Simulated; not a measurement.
**Nudged elastic band run: H₇N₃Si**

The input (input.yaml):

```yaml
crystal:
  periodic: [false, false, false]
  atoms:
    - { symbol: Si, position_ang: [0.044685, -0.020657, 0.234778] }
    - { symbol: H, position_ang: [-0.21387, -0.255824, 1.686665] }
    - { symbol: "N", position_ang: [1.764053, 0.186217, 0.169272] }
    - { symbol: H, position_ang: [2.347384, -0.34557, 0.80338] }
    - { symbol: H, position_ang: [2.22627, 0.325238, -0.721595] }
    - { symbol: "N", position_ang: [-0.56374, 1.376541, -0.572978] }
    - { symbol: H, position_ang: [-1.554724, 1.44959, -0.763289] }
    - { symbol: H, position_ang: [-0.149754, 2.28002, -0.384536] }
    - { symbol: "N", position_ang: [-0.790735, -1.329995, -0.534001] }
    - { symbol: H, position_ang: [-0.818806, -2.232565, -0.076009] }
    - { symbol: H, position_ang: [-0.756062, -1.432995, -1.541386] }
basis:
  gaussian: { orbitals: "6-31G*" }
hamiltonian:
  xc: b3lyp
  dispersion: d4
neb:
  order_check: false
  images: 7
  f_tol: 0.05
  max_iterations: 60
  final_atoms:
    - { symbol: Si, position_ang: [-1.19877899, 0.06973475, 0.48220697] }
    - { symbol: H, position_ang: [2.05407014, -0.01074617, 1.61041317] }
    - { symbol: "N", position_ang: [2.22526283, -0.05030971, 0.60622716] }
    - { symbol: H, position_ang: [1.6927515, -0.85037488, 0.26618453] }
    - { symbol: H, position_ang: [1.75477334, 0.76421141, 0.21288112] }
    - { symbol: "N", position_ang: [-0.82182276, 1.34743806, -0.63260214] }
    - { symbol: H, position_ang: [-0.57603698, 1.2615765, -1.6142396] }
    - { symbol: H, position_ang: [-0.93087859, 2.31575207, -0.35833497] }
    - { symbol: "N", position_ang: [-0.91358499, -1.30371447, -0.54252047] }
    - { symbol: H, position_ang: [-1.08771859, -2.24136302, -0.20317999] }
    - { symbol: H, position_ang: [-0.66333589, -1.30220455, -1.5267348] }
  initial_path:
    images:
      - { positions_ang: [[0.044685, -0.020657, 0.234778], [-0.21387, -0.255824, 1.686665], [1.764053, 0.186217, 0.169272], [2.347384, -0.34557, 0.80338], [2.22627, 0.325238, -0.721595], [-0.56374, 1.376541, -0.572978], [-1.554724, 1.44959, -0.763289], [-0.149754, 2.28002, -0.384536], [-0.790735, -1.329995, -0.534001], [-0.818806, -2.232565, -0.076009], [-0.756062, -1.432995, -1.541386]] }
      - { positions_ang: [[0.03330812, -0.01624886, 0.1758894], [0.04240048, -0.19605796, 1.62673411], [1.81027209, 0.14051054, 0.25880699], [2.37416848, -0.48634661, 0.68683], [2.28090002, 0.47568444, -0.44866405], [-0.63905602, 1.40344768, -0.57764371], [-1.63683539, 1.44366423, -0.79261863], [-0.19994256, 2.3123318, -0.45015047], [-0.80417127, -1.3689203, -0.55833319], [-0.95881098, -2.20308609, -0.04851959], [-0.76753196, -1.50497886, -1.57202985]] }
      - { positions_ang: [[0.02193123, -0.01184072, 0.11700079], [0.29867096, -0.13629191, 1.56680322], [1.85649117, 0.09480408, 0.34834198], [2.40095295, -0.62712323, 0.57028], [2.33553003, 0.62613087, -0.1757331], [-0.71437204, 1.43035436, -0.58230942], [-1.71894678, 1.43773845, -0.82194826], [-0.25013112, 2.3446436, -0.51576493], [-0.81760754, -1.40784559, -0.58266539], [-1.09881595, -2.17360719, -0.02103019], [-0.77900192, -1.57696272, -1.6026737]] }
      - { positions_ang: [[0.01055435, -0.00743259, 0.05811219], [0.55494144, -0.07652587, 1.50687233], [1.90271026, 0.04909762, 0.43787697], [2.42773743, -0.76789984, 0.45373], [2.39016005, 0.77657731, 0.09719786], [-0.78968807, 1.45726104, -0.58697513], [-1.80105816, 1.43181268, -0.85127789], [-0.30031968, 2.3769554, -0.5813794], [-0.83104381, -1.44677089, -0.60699758], [-1.23882093, -2.14412828, 0.00645922], [-0.79047187, -1.64894658, -1.63331756]] }
      - { positions_ang: [[-0.00082253, -0.00302445, -0.00077642], [0.81121192, -0.01675982, 1.44694144], [1.94892935, 0.00339116, 0.52741196], [2.45452191, -0.90867646, 0.33718], [2.44479006, 0.92702374, 0.37012881], [-0.86500409, 1.48416772, -0.59164084], [-1.88316955, 1.42588691, -0.88060753], [-0.35050824, 2.4092672, -0.64699386], [-0.84448007, -1.48569618, -0.63132978], [-1.37882591, -2.11464938, 0.03394862], [-0.80194183, -1.72093045, -1.66396141]] }
      - { positions_ang: [[-0.30031165, 0.01516535, 0.11996943], [1.12192647, -0.01525641, 1.48780937], [2.01801272, -0.01003406, 0.54711576], [2.2640793, -0.89410106, 0.31943113], [2.27228588, 0.88632066, 0.33081689], [-0.85420876, 1.4499853, -0.60188116], [-1.55638641, 1.3848093, -1.06401554], [-0.49560083, 2.38588842, -0.57482914], [-0.8617563, -1.44020075, -0.60912745], [-1.30604908, -2.14632779, -0.02533353], [-0.76729035, -1.61624897, -1.62965476]] }
      - { positions_ang: [[-0.59980076, 0.03335515, 0.24071528], [1.43264103, -0.013753, 1.52867731], [2.08709609, -0.02345927, 0.56681956], [2.0736367, -0.87952567, 0.30168227], [2.0997817, 0.84561758, 0.29150497], [-0.84341343, 1.41580289, -0.61212149], [-1.22960327, 1.3437317, -1.24742356], [-0.64069342, 2.36250964, -0.50266442], [-0.87903253, -1.39470533, -0.58692512], [-1.23327225, -2.1780062, -0.08461568], [-0.73263886, -1.5115675, -1.5953481]] }
      - { positions_ang: [[-0.89928988, 0.05154495, 0.36146112], [1.74335558, -0.01224958, 1.56954524], [2.15617946, -0.03688449, 0.58652336], [1.8831941, -0.86495027, 0.2839334], [1.92727752, 0.80491449, 0.25219304], [-0.8326181, 1.38162048, -0.62236181], [-0.90282012, 1.3026541, -1.43083158], [-0.785786, 2.33913085, -0.4304997], [-0.89630876, -1.3492099, -0.5647228], [-1.16049542, -2.20968461, -0.14389783], [-0.69798738, -1.40688603, -1.56104145]] }
      - { positions_ang: [[-1.19877899, 0.06973475, 0.48220697], [2.05407014, -0.01074617, 1.61041317], [2.22526283, -0.05030971, 0.60622716], [1.6927515, -0.85037488, 0.26618453], [1.75477334, 0.76421141, 0.21288112], [-0.82182276, 1.34743806, -0.63260214], [-0.57603698, 1.2615765, -1.6142396], [-0.93087859, 2.31575207, -0.35833497], [-0.91358499, -1.30371447, -0.54252047], [-1.08771859, -2.24136302, -0.20317999], [-0.66333589, -1.30220455, -1.5267348]] }
```

Launched with:

```bash
$ dft run input.yaml --threads 1 --pin off --max-ram 2048MiB --backend cpu --events-out ev --progress --plain --runs-dir out
```

Output, in part (warnings, iteration lines, the closing report on the highest movable image, with atoms numbered from 0):

```
NEB end point (image 0): max|allowed force component| = 1.530e-2 eV/Å (the criterion of neb.relax_end_points is 1.000e-2)
NEB end point (image 8): max|allowed force component| = 1.270e-2 eV/Å (the criterion of neb.relax_end_points is 1.000e-2)
NEB iter   1: max|band force component| = 2.634e1 eV/Å  barrier→ = 7.3549 eV  barrier← = 5.7644 eV  Δτ_max = 0.1961 Å  (228 SCF iters)
NEB iter   2: max|band force component| = 3.821e0 eV/Å  barrier→ = 3.4342 eV  barrier← = 1.8436 eV  Δτ_max = 0.1996 Å  (206 SCF iters)
NEB iter   3: max|band force component| = 1.878e0 eV/Å  barrier→ = 3.4243 eV  barrier← = 1.8338 eV  Δτ_max = 0.1987 Å  (190 SCF iters)
NEB iter   4: max|band force component| = 3.572e0 eV/Å  barrier→ = 3.4920 eV  barrier← = 1.9015 eV  Δτ_max = 0.1006 Å  (193 SCF iters)
NEB iter   5: max|band force component| = 1.067e0 eV/Å  barrier→ = 3.4541 eV  barrier← = 1.8636 eV  Δτ_max = 0.2000 Å  (188 SCF iters)
NEB iter   6: max|band force component| = 1.398e0 eV/Å  barrier→ = 3.2756 eV  barrier← = 1.6851 eV  CI = image 4  Δτ_max = 0.1697 Å  (184 SCF iters)
NEB iter   7: max|band force component| = 7.146e-1 eV/Å  barrier→ = 3.4043 eV  barrier← = 1.8138 eV  CI = image 4  Δτ_max = 0.1009 Å  (183 SCF iters)
NEB iter   8: max|band force component| = 3.302e-1 eV/Å  barrier→ = 3.3361 eV  barrier← = 1.7456 eV  CI = image 4  Δτ_max = 0.0277 Å  (180 SCF iters)
NEB iter   9: max|band force component| = 1.580e-1 eV/Å  barrier→ = 3.3275 eV  barrier← = 1.7370 eV  CI = image 4  Δτ_max = 0.0615 Å  (184 SCF iters)
NEB iter  10: max|band force component| = 9.709e-2 eV/Å  barrier→ = 3.3215 eV  barrier← = 1.7310 eV  CI = image 4  Δτ_max = 0.0332 Å  (177 SCF iters)
NEB iter  11: max|band force component| = 5.063e-2 eV/Å  barrier→ = 3.3202 eV  barrier← = 1.7297 eV  CI = image 4  Δτ_max = 0.0290 Å  (178 SCF iters)
NEB iter  12: max|band force component| = 4.500e-2 eV/Å  barrier→ = 3.3196 eV  barrier← = 1.7291 eV  CI = image 4  Δτ_max = 0.0000 Å  (358 SCF iters)
Total energy: -12460.85951660 eV, -457.9281409610 hartree
Atom 0 at    -0.267073     0.057818     0.373937 Å, force    -0.007237    -0.014449    -0.031701 eV/Å
Atom 1 at     0.907052     0.035108     1.541556 Å, force     0.000234    -0.001315    -0.005887 eV/Å
Atom 2 at     1.667477    -0.040621     0.354030 Å, force     0.012210     0.000635    -0.008635 eV/Å
Atom 3 at     2.157086    -0.914592     0.155152 Å, force    -0.001994     0.005226     0.011399 eV/Å
Atom 4 at     2.223228     0.771969     0.080163 Å, force    -0.005682    -0.006907     0.006388 eV/Å
Atom 5 at    -0.588939     1.418856    -0.686413 Å, force    -0.001282     0.011469     0.008146 eV/Å
Atom 6 at    -1.402379     1.305343    -1.284344 Å, force    -0.000902    -0.005073     0.003114 eV/Å
Atom 7 at    -0.616928     2.340215    -0.263050 Å, force     0.000081    -0.001542    -0.001005 eV/Å
Atom 8 at    -0.884148    -1.311764    -0.503467 Å, force     0.011202     0.013805     0.022049 eV/Å
Atom 9 at    -1.078387    -2.172752    -0.009849 Å, force    -0.001179     0.000233    -0.007689 eV/Å
Atom 10 at    -0.582288    -1.489579    -1.457414 Å, force    -0.005450    -0.002082     0.003820 eV/Å
Dipole moment:     0.236638    -0.101394    -0.237899 e Å
```

The run converged. Neighbouring images differ by up to 2.1 eV, so the band resolves the path poorly. A vibrational analysis at the climbing image gives 3 clearly imaginary modes (1539i, 132i, 93i cm⁻¹): a point of higher order, so a lower path passes nearby. The orbitals stay closed-shell, which can raise the energy where a bond breaks towards radicals; this wasn't checked here.

Final band (atoms are numbered from 1 in the order of the input):

| image | path coordinate (Å) | energy (eV) | Si1–H2 (Å) | Si1–N3 (Å) | H2–N3 (Å) |
| --- | --- | --- | --- | --- | --- |
| 0 | 0.00 | 0.00 | 1.49 | 1.73 | 2.53 |
| 1 | 0.72 | 0.06 | 1.49 | 1.73 | 2.58 |
| 2 | 1.43 | 0.19 | 1.50 | 1.74 | 2.64 |
| 3 | 2.15 | 1.19 | 1.50 | 1.74 | 2.15 |
| 4 | 2.86 | 3.32 | 1.66 | 1.94 | 1.41 |
| 5 | 3.49 | 1.97 | 2.21 | 2.17 | 1.03 |
| 6 | 4.13 | 1.89 | 2.41 | 2.85 | 1.01 |
| 7 | 4.76 | 1.62 | 2.89 | 3.24 | 1.02 |
| 8 | 5.39 | 1.59 | 3.44 | 3.43 | 1.02 |

The run took 4.1 min on 1 thread of Arm Neoverse V2, with other jobs on the host, peak memory 0.15 GiB.
